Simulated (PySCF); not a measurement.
F3Ti, doublet, geometry from GFN2-xTB (such geometries of metal compounds can be far from the true shape); HF/def2-SV(P) run with PySCF.

This input is right and runs as meant.

Input for PySCF:
```python
from pyscf import gto, scf

mol = gto.M(
    atom='''
Ti    0.00000000   -0.00000000   -0.00000000
F    -1.44890707   -0.87306393    0.07165357
F     0.02042256    1.55241999   -0.67548625
F     1.42848452   -0.67935606    0.60383267
''',
    basis='def2-sv(p)',
    spin=1,
    verbose=4,
)

mf = scf.UHF(mol)
mf.kernel()
```

It converges to -1146.56309 Eh.

Edit:
```diff
+F     0.02042256    1.55241999   -0.67548625
```

Task: Predict the outcome of the edited job.

Result: The line of atom 3 was pasted twice. The program stops before any SCF cycle: `RuntimeError: Electron number 58 and spin 1 are not consistent`.

Edit:
```diff
 mf = scf.UHF(mol)
+mf.max_cycles = 200
+mf.conv_tol = 1e-2
 mf.kernel()
```

Task: What happens when this is run?

Result: mf.max_cycles is no attribute (max_cycle is), and conv_tol is loose. The run ends without an error, but with the wrong result: -1146.56295 Eh against -1146.56309 Eh for the correct input (0.087 kcal/mol).

Edit:
```diff
 mf = scf.UHF(mol)
-mf.kernel()
+mf.kernel
+print('E =', mf.e_tot)
```

Task: What does the program do after this edit?

Result: mf.kernel was named but not called. No SCF is run; the script ends without an error and prints an energy of 0.

Edit:
```diff
-F     0.02042256    1.55241999   -0.67548625
+F     0,02042256    1.55241999   -0.67548625
```

Task: What does the program do after this edit?

Result: A coordinate of atom 3 has a decimal comma. The run ends without an error, but with the wrong result: -1146.40689 Eh against -1146.56309 Eh for the correct input (98.0 kcal/mol). Signs: nuclear repulsion 138.38 Eh in place of 229.50 Eh; <S^2> 1.76 in place of 0.75.
